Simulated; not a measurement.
The radium ion Ra10+, 78 electrons, occupied as [Xe] 4f14 5d10.

Method: scalar-relativistic Kohn-Sham, r2SCAN, spin-polarised, spherical densities, finite nucleus; meta-GGA in the generalised Kohn-Sham scheme; Fermi nuclear charge, rms radius 5.7211 fm; computed with a radial shooting solver on a logarithmic mesh with Libxc functionals.

Energy parts (eV):
| part | energy |
|---|---|
| total | -678701.98 |
| kinetic | 783916.33 |
| electron-nucleus | -1695795.21 |
| Hartree | 244946.03 |
| exchange-correlation | -11769.14 |

Orbitals (lengths in bohr, moments of r in powers of bohr; <r^-3> diverges for s and p1/2; r(max) is where P^2 peaks):
| orbital | occ. | eigenvalue (eV) | r(max) | <r^-3> | <1/r> | <r^4> |
|---|---|---|---|---|---|---|
| 1s | 2 | -104378.4 | 0.008783 | - | 113.5 | 2.477e-07 |
| 2s | 2 | -19327.37 | 0.05164 | - | 26.74 | 0.00003463 |
| 2p | 6 | -16310.59 | 0.04363 | 39430 | 22.83 | 0.00003027 |
| 3s | 2 | -4908.797 | 0.1458 | - | 9.899 | 0.001224 |
| 3p | 6 | -4057.935 | 0.1474 | 9421 | 8.783 | 0.001419 |
| 3d | 10 | -3265.460 | 0.1205 | 1084 | 8.179 | 0.001095 |
| 4s | 2 | -1312.932 | 0.3258 | - | 4.293 | 0.02541 |
| 4p | 6 | -1033.325 | 0.3460 | 2413 | 3.821 | 0.03461 |
| 4d | 10 | -732.6550 | 0.3500 | 251.0 | 3.447 | 0.04455 |
| 4f | 14 | -408.3118 | 0.3085 | 54.40 | 3.090 | 0.05699 |
| 5s | 2 | -377.0478 | 0.6889 | - | 1.890 | 0.4987 |
| 5p | 6 | -293.0055 | 0.7630 | 531.8 | 1.645 | 0.7987 |
| 5d | 10 | -198.4928 | 0.8705 | 45.46 | 1.369 | 1.579 |

The highest occupied level is 5d at -198.49 eV. The density falls to 0.001 e/bohr^3 at r = 2.28 bohr. Summed over all electrons, <r^2> = 21.92 bohr^2, which gives a Langevin (diamagnetic) susceptibility term of -17.4 x 10^-6 cm^3/mol. The electron density at the nucleus is 4.845e+06 e/bohr^3 (large components only). For comparison, the ionisation energy in NIST's Atomic Spectra Database is 205 eV (theoretical). In exact Kohn-Sham theory the highest level is minus the ionisation energy, but local and semilocal functionals leave it too shallow, through self-interaction and a potential that decays too fast; potentials with the right tail come closer.

Beside tabulated values, note that scalar-relativistic runs lack spin-orbit coupling.

Time and hardware: the run behind this needed 0.34 s (wall time) on one thread (processor not recorded).
